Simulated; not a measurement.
Task: Coulomb parameter of the 5f shell of the plutonium ion Pu3+ in the model configuration [Rn] 5f4 7p1, as a second difference U = [E(n + 0.25) + E(n - 0.25) - 2 E(n)] / (0.25)^2 with all orbitals relaxed. "Bare": the charge of the atom changes with n. "Screened": the 7p shell takes up the change at fixed total charge, which measures U(5f,5f) + U(7p,7p) - 2 U(5f,7p). Calculated with a radial shooting solver on a logarithmic mesh with Libxc functionals: Dirac Kohn-Sham, PBE, spin-unpolarised, spherical densities, finite nucleus; open shells are shared between the two j in proportion to 2j + 1; Fermi nuclear charge, rms radius 5.8948 fm. Estimate both.

Result: U(bare) = 14.577 eV, U(screened by 7p) = 5.188 eV.

Timing: 5 timed runs behind this needed 0.19 to 0.2 s of wall time each (median 0.19 s), on one thread (processor not recorded).
